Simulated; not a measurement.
Values are calculated unless marked as measured or tabulated.
All-electron atom: Ac14+ in [Xe] 4f14 5d7 (the NIST ground configuration). Level of theory: non-relativistic Kohn-Sham, PBE, spin-polarised, spherical densities, point nucleus; open shells are filled with parallel spins first (spin-orbit coupling, left out, can overturn this in heavy ions); relativity is left out, which matters for an element this heavy (a radial shooting solver on a logarithmic mesh with Libxc functionals).

Normalised radial functions P(r) = r R(r), r in bohr:

```
   r/bohr * 5p up, o 5d up (the largest magnitude, 1.32, reaches the edge; | marks zero, & curves that meet)
 0.002183                             &
 0.002865                             &
 0.003731                             &
 0.004897                             o*
 0.006428                             o*
 0.008437                             o *
  0.01107                             o  *
  0.01442                             o   *
  0.01893                             |o   *
  0.02484                             | o    *
  0.03261                             |  o    *
  0.04246                             |    o *
  0.05574                             |   *  o
  0.07316                           * |        o
  0.09603                     *       |         o
    0.126                  *          |      o
   0.1641                       *     o
   0.2154                    o        |     *
   0.2828               o             |              *
   0.3712                   o         |          *
   0.4833                       *     |   o
   0.6344      *                      |                  o
   0.8327  *                          |                         o
    1.093           *                 |                   o
    1.435                      *      |         o
    1.868                            *|  o
    2.452                             &
```

5p up: eigenvalue -382.77 eV, 3 radial nodes at r = 0.0684, 0.190, 0.448 bohr, <r> = 0.813 bohr, 90 % of the charge inside 1.15 bohr. 5d up: eigenvalue -301.11 eV, 2 radial nodes at r = 0.166, 0.452 bohr, <r> = 0.887 bohr, 90 % of the charge inside 1.27 bohr.

The calculation behind this needed 0.2 s on one thread (processor not recorded).
